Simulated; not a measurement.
Born–Oppenheimer molecular dynamics of C$_{2}$H$_{6}$SSi$_{2}$ (11 atoms, charge 0, multiplicity 1). It starts from a relaxed structure.

All numbers below come from RKS B3LYP-D4/STO-3G.

```yaml
ensemble: NVT, Nosé–Hoover chain
time_step: 0.5 fs
steps_asked: 166
set_temperature: 400 K
thermostat: time constant 1 fs, chain length 1
seed: 469106
```

Frames 1 fs apart, positions in Å.

Velocities at 25.0 fs (Å/ps):

```
C 7.00 -2.33 -4.38
C 4.95 -0.61 -0.70
Si -4.50 2.23 4.50
Si 0.17 3.12 -5.49
S -1.72 -2.66 3.89
H 7.74 -34.27 -34.02
H 1.60 -11.00 10.29
H 11.41 -18.97 -8.40
H -8.08 27.96 2.87
H 18.47 11.62 14.88
H 1.98 -4.84 -21.34
```

```xyz
11
Properties=species:S:1:pos:R:3 time_fs=25.0 energy_less_start_eV=0.863 T=430
C -0.775 2.001 0.509
C -0.495 0.747 -0.026
Si 0.334 -0.774 0.934
Si 0.730 -1.361 -1.154
S -0.276 0.475 -1.824
H -0.871 2.078 1.651
H -1.131 2.770 -0.250
H -0.432 -1.823 1.561
H 1.219 -0.451 2.027
H 1.989 -1.800 -1.715
H -0.126 -2.507 -1.366
11
Properties=species:S:1:pos:R:3 time_fs=26.0 energy_less_start_eV=0.767 T=407
C -0.769 1.998 0.505
C -0.490 0.747 -0.026
Si 0.329 -0.772 0.938
Si 0.730 -1.358 -1.159
S -0.278 0.473 -1.820
H -0.863 2.048 1.611
H -1.127 2.759 -0.233
H -0.425 -1.840 1.552
H 1.214 -0.422 2.028
H 2.007 -1.787 -1.702
H -0.125 -2.512 -1.388
11
Properties=species:S:1:pos:R:3 time_fs=27.0 energy_less_start_eV=0.711 T=353
C -0.763 1.993 0.500
C -0.485 0.748 -0.024
Si 0.325 -0.770 0.942
Si 0.730 -1.355 -1.164
S -0.279 0.470 -1.816
H -0.857 2.030 1.571
H -1.121 2.750 -0.207
H -0.424 -1.853 1.544
H 1.212 -0.395 2.026
H 2.023 -1.771 -1.691
H -0.124 -2.515 -1.409
11
Properties=species:S:1:pos:R:3 time_fs=28.0 energy_less_start_eV=0.688 T=355
C -0.759 1.986 0.494
C -0.481 0.750 -0.022
Si 0.322 -0.767 0.945
Si 0.730 -1.354 -1.169
S -0.280 0.468 -1.813
H -0.854 2.021 1.541
H -1.115 2.748 -0.177
H -0.430 -1.861 1.537
H 1.214 -0.367 2.020
H 2.038 -1.752 -1.682
H -0.122 -2.515 -1.429
11
Properties=species:S:1:pos:R:3 time_fs=29.0 energy_less_start_eV=0.632 T=452
C -0.754 1.977 0.486
C -0.475 0.753 -0.019
Si 0.318 -0.765 0.948
Si 0.731 -1.352 -1.174
S -0.281 0.465 -1.809
H -0.852 2.022 1.528
H -1.109 2.757 -0.147
H -0.442 -1.864 1.529
H 1.218 -0.338 2.009
H 2.051 -1.728 -1.673
H -0.118 -2.513 -1.452
11
Properties=species:S:1:pos:R:3 time_fs=30.0 energy_less_start_eV=0.539 T=478
C -0.749 1.965 0.477
C -0.470 0.756 -0.015
Si 0.314 -0.762 0.951
Si 0.731 -1.351 -1.179
S -0.282 0.462 -1.804
H -0.852 2.031 1.536
H -1.106 2.778 -0.120
H -0.458 -1.862 1.522
H 1.223 -0.308 1.995
H 2.062 -1.699 -1.665
H -0.112 -2.509 -1.477
11
Properties=species:S:1:pos:R:3 time_fs=31.0 energy_less_start_eV=0.484 T=349
C -0.746 1.954 0.469
C -0.464 0.757 -0.012
Si 0.310 -0.759 0.953
Si 0.731 -1.351 -1.184
S -0.283 0.459 -1.801
H -0.853 2.044 1.554
H -1.103 2.805 -0.102
H -0.475 -1.854 1.516
H 1.228 -0.283 1.979
H 2.071 -1.671 -1.660
H -0.104 -2.503 -1.500
11
Properties=species:S:1:pos:R:3 time_fs=32.0 energy_less_start_eV=0.483 T=286
C -0.743 1.945 0.463
C -0.459 0.758 -0.010
Si 0.307 -0.757 0.955
Si 0.732 -1.350 -1.188
S -0.283 0.457 -1.797
H -0.852 2.059 1.570
H -1.100 2.830 -0.090
H -0.492 -1.842 1.513
H 1.233 -0.264 1.963
H 2.076 -1.645 -1.657
H -0.096 -2.498 -1.519
11
Properties=species:S:1:pos:R:3 time_fs=33.0 energy_less_start_eV=0.500 T=372
C -0.742 1.937 0.459
C -0.453 0.756 -0.008
Si 0.303 -0.754 0.956
Si 0.732 -1.350 -1.191
S -0.284 0.454 -1.794
H -0.849 2.076 1.580
H -1.093 2.854 -0.081
H -0.513 -1.823 1.512
H 1.238 -0.246 1.944
H 2.080 -1.616 -1.655
H -0.086 -2.492 -1.541
11
Properties=species:S:1:pos:R:3 time_fs=34.0 energy_less_start_eV=0.496 T=554
C -0.743 1.931 0.458
C -0.444 0.752 -0.007
Si 0.299 -0.751 0.957
Si 0.733 -1.350 -1.196
S -0.284 0.451 -1.789
H -0.842 2.096 1.580
H -1.078 2.873 -0.070
H -0.542 -1.793 1.514
H 1.246 -0.228 1.919
H 2.085 -1.577 -1.655
H -0.072 -2.487 -1.569
11
Properties=species:S:1:pos:R:3 time_fs=35.0 energy_less_start_eV=0.451 T=466
C -0.745 1.928 0.458
C -0.435 0.746 -0.006
Si 0.295 -0.747 0.957
Si 0.734 -1.350 -1.200
S -0.285 0.447 -1.784
H -0.832 2.114 1.568
H -1.058 2.882 -0.059
H -0.575 -1.757 1.519
H 1.255 -0.213 1.893
H 2.090 -1.535 -1.657
H -0.056 -2.485 -1.600
11
Properties=species:S:1:pos:R:3 time_fs=36.0 energy_less_start_eV=0.391 T=307
C -0.748 1.928 0.460
C -0.427 0.741 -0.006
Si 0.291 -0.744 0.957
Si 0.734 -1.350 -1.204
S -0.285 0.444 -1.780
H -0.821 2.124 1.552
H -1.037 2.878 -0.053
H -0.603 -1.725 1.526
H 1.263 -0.203 1.874
H 2.095 -1.502 -1.660
H -0.043 -2.485 -1.626
```

Of the whole run (83 fs, mean temperature of the second half 400 K): The conserved energy stayed within 0.39 meV per atom of its start (net change 0.076 meV per atom), so the integration is sound. A run of 0.083 ps of so small a system gives no equilibrium averages. Limits of this set-up: minimal basis.

Time of the run: 4.8 min on 1 thread of Arm Neoverse V2 (shared host), peak memory 0.098 GiB.
